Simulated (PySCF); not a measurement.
C2H2BF3, SMILES F/C=C\B(F)F. Atoms are numbered in the order given.

```xyz
8

F      0.6205    -1.9885     0.0000
C     -0.6439    -1.5648     0.0000
C     -0.9912    -0.2622     0.0000
B     -0.0043     0.9302     0.0000
F      1.3197     0.7816     0.0000
F     -0.4667     2.1838     0.0000
H     -1.3543    -2.4118     0.0000
H     -2.0755    -0.0688     0.0000
```
Charge 0, spin multiplicity 1.

Geometry: PBE-D3(BJ)/def2-SVP. The structure was generated by enumeration; whether it is a known compound was not checked. The values are those of a single conformer.

These are r2SCAN/def2-TZVP run with PySCF values and carry that method's errors.

ESP charges are fitted to the potential on shells at 1.4 to 2.0 van der Waals radii. Atomic charges (e):

| atom | meta-Löwdin | Löwdin | ESP fit | Mulliken | IAO |
|---|---|---|---|---|---|
| F1 | … | 0.20 | -0.12 | -0.16 | -0.24 |
| C2 | 0.24 | -0.21 | 0.17 | 0.17 | 0.22 |
| C3 | -0.34 | -0.13 | -0.62 | -0.35 | -0.42 |
| B4 | 0.63 | -0.83 | 0.83 | 0.60 | 0.73 |
| F5 | … | 0.33 | -0.29 | -0.26 | -0.32 |
| F6 | … | 0.33 | -0.31 | -0.26 | -0.32 |
| H7 | 0.13 | 0.13 | 0.14 | 0.13 | 0.16 |
| H8 | … | 0.18 | 0.21 | 0.13 | 0.18 |

Task: Some entries are withheld; supply them. (An estimate is asked for; the answer gives what the named calculation found.)

Result: 
- F1, meta-Löwdin: -0.23
- F5, meta-Löwdin: -0.29
- F6, meta-Löwdin: -0.30
- H8, meta-Löwdin: 0.15

Task: Give the Mayer and Wiberg (Löwdin basis) orders of the bonds. (Estimate from the structure and the level; the computed values follow.)

Result: 
```tsv
bond	Mayer	Wiberg
F1–C2	1.07	1.79
C2–C3	1.76	1.99
C3–B4	1.04	1.25
B4–F5	1.18	2.07
B4–F6	1.15	2.06
C2–H7	0.97	0.87
C3–H8	0.93	0.78
```
